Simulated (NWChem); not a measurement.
```
        SMILES  formula  geometry optimised at
-  -----------  -------  ---------------------
A  ClC(=CCl)Cl   C2HCl3          PBE0/def2-SVP
B          P#N       PN          PBE0/def2-SVP
C       CC(F)F   C2H4F2          PBE0/def2-SVP
D     c1ncncn1   C3H3N3          PBE0/def2-SVP
```

### Question
Rank by dipole moment, lowest first, as NWChem gives it at B3LYP/aug-cc-pVTZ.

### Answer
D (0.00 D), A (0.86 D), C (2.20 D), B (2.87 D)
